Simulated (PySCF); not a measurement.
How do the members of this family differ from one of them?

PySCF, CAM-B3LYP/def2-SVPD, density fitting, gas phase; each molecule at its own PBE0-D3(BJ)/def2-SVP geometry, one conformer. Singlet excitations by full TDDFT with frozen cores and triplets by Tamm–Dancoff TDDFT. 

Torsions of the conformers computed, which needn't be the lowest (atom-mapped SMILES):
- `[CH3:1][CH2:2][C:3]1=[CH:4][CH2:5][c:6]2[cH:7][cH:8][cH:9][cH:10][c:11]21`: C1–C2–C3–C4 -105°
- `[SiH3:1][S:2][C:3]1=[CH:4][CH2:5][c:6]2[cH:7][cH:8][cH:9][cH:10][c:11]21`: Si1–S2–C3–C4 1°
- `[Cl:1][CH:2]([Cl:3])[C:4]1=[CH:5][CH2:6][c:7]2[cH:8][cH:9][cH:10][cH:11][c:12]21`: Cl1–C2–C4–C5 118°
- `[Cl:1][B:2]([Cl:3])[C:4]1=[CH:5][CH2:6][c:7]2[cH:8][cH:9][cH:10][cH:11][c:12]21`: Cl1–B2–C4–C5 -177°
- `[F:1][B:2]([F:3])[C:4]1=[CH:5][CH2:6][c:7]2[cH:8][cH:9][cH:10][cH:11][c:12]21`: F1–B2–C4–C5 178°
- `[F:1][CH2:2][C:3]1=[CH:4][CH2:5][c:6]2[cH:7][cH:8][cH:9][cH:10][c:11]21`: F1–C2–C3–C4 1°
- `[SiH3:1][CH2:2][C:3]1=[CH:4][CH2:5][c:6]2[cH:7][cH:8][cH:9][cH:10][c:11]21`: Si1–C2–C3–C4 -99°

Reference: `CCC1=CCc2ccccc21`, with HOMO energy -7.37 eV, LUMO energy 0.41 eV, lowest singlet excitation 5.00 eV, lowest triplet excitation 3.32 eV, mean polarisability 125.9 au and dipole moment 0.66 D.

Changes against it:

```json
{"molecule": "ClB(Cl)C1=CCc2ccccc21", "Δ HOMO energy (eV)": "-0.52", "Δ LUMO energy (eV)": "-1.49", "Δ lowest singlet excitation (eV)": "-0.73", "Δ lowest triplet excitation (eV)": "-0.46", "Δ mean polarisability (au)": "+16.2", "Δ dipole moment (D)": "+2.01"}
{"molecule": "FB(F)C1=CCc2ccccc21", "Δ HOMO energy (eV)": "-0.49", "Δ LUMO energy (eV)": "-0.91", "Δ lowest singlet excitation (eV)": "-0.31", "Δ lowest triplet excitation (eV)": "-0.25", "Δ mean polarisability (au)": "-12.7", "Δ dipole moment (D)": "+1.95"}
{"molecule": "FCC1=CCc2ccccc21", "Δ HOMO energy (eV)": "-0.24", "Δ LUMO energy (eV)": "-0.19", "Δ lowest singlet excitation (eV)": "+0.03", "Δ lowest triplet excitation (eV)": "+0.03", "Δ mean polarisability (au)": "-12.1", "Δ dipole moment (D)": "+0.80"}
{"molecule": "[SiH3]CC1=CCc2ccccc21", "Δ HOMO energy (eV)": "0.00", "Δ LUMO energy (eV)": "-0.11", "Δ lowest singlet excitation (eV)": "-0.04", "Δ lowest triplet excitation (eV)": "-0.06", "Δ mean polarisability (au)": "+15.4", "Δ dipole moment (D)": "+0.16"}
```

Rows whose labels were lost:

```csv
row,Δ HOMO energy (eV),Δ LUMO energy (eV),Δ lowest singlet excitation (eV),Δ lowest triplet excitation (eV),Δ mean polarisability (au),Δ dipole moment (D)
P,-0.03,-0.27,-0.09,-0.12,+26.0,+0.95
Q,-0.47,-0.52,+0.05,-0.01,+14.6,+2.06
```

Question: Which row belongs to which of `[SiH3]SC1=CCc2ccccc21` and `ClC(Cl)C1=CCc2ccccc21`?

Answer: P = `[SiH3]SC1=CCc2ccccc21` and Q = `ClC(Cl)C1=CCc2ccccc21`. P and Q are told apart most clearly by the mean polarisability (+26.0 against +14.6 au).

Time and hardware: 7 timed runs behind this (TDDFT CAM-B3LYP/def2-SVPD; inputs of 19 to 23 atoms) needed 2.4 to 4.9 min of wall time each (median 2.9 min), on one thread of various Arm Neoverse processors. The hosts were shared, so the times are rough.
